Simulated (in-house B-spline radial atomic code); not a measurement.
Whole-atom quantities along the 80-electron series, configuration [Xe] 4f14 5d10 6s2. Computed with a B-spline radial code for spherical atoms: non-relativistic Hartree-Fock, average of the configuration, point nuclei.

This level leaves out relativity, spin-orbit splitting included, which matters for heavy ions.

```json
{"ion": "Hg", "Z": "80", "E/Z² (Eh)": "-2.8764", "Σ<r²> (bohr²)": "68.627", "n(0)/Z³ (bohr⁻³)": "0.71786", "Lamb diamagnetic shielding (ppm)": "9729.59", "repulsion over attraction": "0.16038"}
{"ion": "Tl+", "Z": "81", "E/Z² (Eh)": "?", "Σ<r²> (bohr²)": "?", "n(0)/Z³ (bohr⁻³)": "?", "Lamb diamagnetic shielding (ppm)": "?", "repulsion over attraction": "?"}
{"ion": "Pb2+", "Z": "82", "E/Z² (Eh)": "-2.9035", "Σ<r²> (bohr²)": "49.189", "n(0)/Z³ (bohr⁻³)": "0.71857", "Lamb diamagnetic shielding (ppm)": "10049.1", "repulsion over attraction": "0.15889"}
{"ion": "Bi3+", "Z": "83", "E/Z² (Eh)": "-2.9168", "Σ<r²> (bohr²)": "43.981", "n(0)/Z³ (bohr⁻³)": "0.71892", "Lamb diamagnetic shielding (ppm)": "10208", "repulsion over attraction": "0.15805"}
{"ion": "Po4+", "Z": "84", "E/Z² (Eh)": "-2.9299", "Σ<r²> (bohr²)": "39.933", "n(0)/Z³ (bohr⁻³)": "0.71926", "Lamb diamagnetic shielding (ppm)": "10366.5", "repulsion over attraction": "0.15717"}
{"ion": "At5+", "Z": "85", "E/Z² (Eh)": "-2.9428", "Σ<r²> (bohr²)": "36.638", "n(0)/Z³ (bohr⁻³)": "0.7196", "Lamb diamagnetic shielding (ppm)": "10524.7", "repulsion over attraction": "0.15625"}
{"ion": "Rn6+", "Z": "86", "E/Z² (Eh)": "-2.9556", "Σ<r²> (bohr²)": "33.873", "n(0)/Z³ (bohr⁻³)": "0.71994", "Lamb diamagnetic shielding (ppm)": "10682.7", "repulsion over attraction": "0.15531"}
{"ion": "Fr7+", "Z": "87", "E/Z² (Eh)": "?", "Σ<r²> (bohr²)": "?", "n(0)/Z³ (bohr⁻³)": "?", "Lamb diamagnetic shielding (ppm)": "?", "repulsion over attraction": "?"}
{"ion": "Ra8+", "Z": "88", "E/Z² (Eh)": "-2.9805", "Σ<r²> (bohr²)": "29.444", "n(0)/Z³ (bohr⁻³)": "0.72059", "Lamb diamagnetic shielding (ppm)": "10998", "repulsion over attraction": "0.15337"}
{"ion": "Ac9+", "Z": "89", "E/Z² (Eh)": "-2.9926", "Σ<r²> (bohr²)": "27.628", "n(0)/Z³ (bohr⁻³)": "0.72091", "Lamb diamagnetic shielding (ppm)": "11155.5", "repulsion over attraction": "0.15239"}
{"ion": "Th10+", "Z": "90", "E/Z² (Eh)": "-3.0046", "Σ<r²> (bohr²)": "26.012", "n(0)/Z³ (bohr⁻³)": "0.72122", "Lamb diamagnetic shielding (ppm)": "11312.8", "repulsion over attraction": "0.1514"}
{"ion": "Pa11+", "Z": "91", "E/Z² (Eh)": "-3.0165", "Σ<r²> (bohr²)": "24.562", "n(0)/Z³ (bohr⁻³)": "0.72153", "Lamb diamagnetic shielding (ppm)": "11470", "repulsion over attraction": "0.1504"}
{"ion": "U12+", "Z": "92", "E/Z² (Eh)": "-3.0281", "Σ<r²> (bohr²)": "23.253", "n(0)/Z³ (bohr⁻³)": "0.72183", "Lamb diamagnetic shielding (ppm)": "11627.1", "repulsion over attraction": "0.1494"}
{"ion": "Np13+", "Z": "93", "E/Z² (Eh)": "-3.0396", "Σ<r²> (bohr²)": "22.064", "n(0)/Z³ (bohr⁻³)": "0.72213", "Lamb diamagnetic shielding (ppm)": "11784.1", "repulsion over attraction": "0.14839"}
{"ion": "Pu14+", "Z": "94", "E/Z² (Eh)": "-3.0509", "Σ<r²> (bohr²)": "20.978", "n(0)/Z³ (bohr⁻³)": "0.72243", "Lamb diamagnetic shielding (ppm)": "11941.1", "repulsion over attraction": "0.14739"}
{"ion": "Am15+", "Z": "95", "E/Z² (Eh)": "-3.062", "Σ<r²> (bohr²)": "19.982", "n(0)/Z³ (bohr⁻³)": "0.72272", "Lamb diamagnetic shielding (ppm)": "12097.9", "repulsion over attraction": "0.14639"}
{"ion": "Cm16+", "Z": "96", "E/Z² (Eh)": "-3.073", "Σ<r²> (bohr²)": "19.065", "n(0)/Z³ (bohr⁻³)": "0.72301", "Lamb diamagnetic shielding (ppm)": "12254.7", "repulsion over attraction": "0.14538"}
{"ion": "Bk17+", "Z": "97", "E/Z² (Eh)": "-3.0838", "Σ<r²> (bohr²)": "18.219", "n(0)/Z³ (bohr⁻³)": "0.72329", "Lamb diamagnetic shielding (ppm)": "12411.5", "repulsion over attraction": "0.14439"}
{"ion": "Cf18+", "Z": "98", "E/Z² (Eh)": "-3.0945", "Σ<r²> (bohr²)": "17.434", "n(0)/Z³ (bohr⁻³)": "0.72357", "Lamb diamagnetic shielding (ppm)": "12568.2", "repulsion over attraction": "0.1434"}
{"ion": "Es19+", "Z": "99", "E/Z² (Eh)": "-3.105", "Σ<r²> (bohr²)": "16.705", "n(0)/Z³ (bohr⁻³)": "0.72384", "Lamb diamagnetic shielding (ppm)": "12724.8", "repulsion over attraction": "0.14241"}
{"ion": "Fm20+", "Z": "100", "E/Z² (Eh)": "?", "Σ<r²> (bohr²)": "?", "n(0)/Z³ (bohr⁻³)": "?", "Lamb diamagnetic shielding (ppm)": "?", "repulsion over attraction": "?"}
{"ion": "Md21+", "Z": "101", "E/Z² (Eh)": "-3.1255", "Σ<r²> (bohr²)": "15.391", "n(0)/Z³ (bohr⁻³)": "0.72438", "Lamb diamagnetic shielding (ppm)": "13037.9", "repulsion over attraction": "0.14045"}
{"ion": "No22+", "Z": "102", "E/Z² (Eh)": "-3.1355", "Σ<r²> (bohr²)": "14.797", "n(0)/Z³ (bohr⁻³)": "0.72464", "Lamb diamagnetic shielding (ppm)": "13194.4", "repulsion over attraction": "0.13948"}
```

(1) Fill in the row of Tl+.

(2) Fill in the row of Fr7+.

(3) Fill in the row of Fm20+.

(4) With what power of Z does the column «Σ<r²> (bohr²)» change over this range?

Results:

(1) E/Z² (Eh): -2.8901; Σ<r²> (bohr²): 56.458; n(0)/Z³ (bohr⁻³): 0.71822; Lamb diamagnetic shielding (ppm): 9889.72; repulsion over attraction: 0.15968.

(2) E/Z² (Eh): -2.9681; Σ<r²> (bohr²): 31.505; n(0)/Z³ (bohr⁻³): 0.72026; Lamb diamagnetic shielding (ppm): 10840.4; repulsion over attraction: 0.15435.

(3) E/Z² (Eh): -3.1153; Σ<r²> (bohr²): 16.025; n(0)/Z³ (bohr⁻³): 0.72411; Lamb diamagnetic shielding (ppm): 12881.4; repulsion over attraction: 0.14143.

(4) A fit of the logarithm of its size against log Z from Z = 80 to 102 has slope -5.76. Unscreened non-relativistic hydrogenic orbitals would give -2.

Time and hardware: 23 timed runs behind this took 0.07 to 0.18 s of wall time each (median 0.1 s), on one thread (processor not recorded).
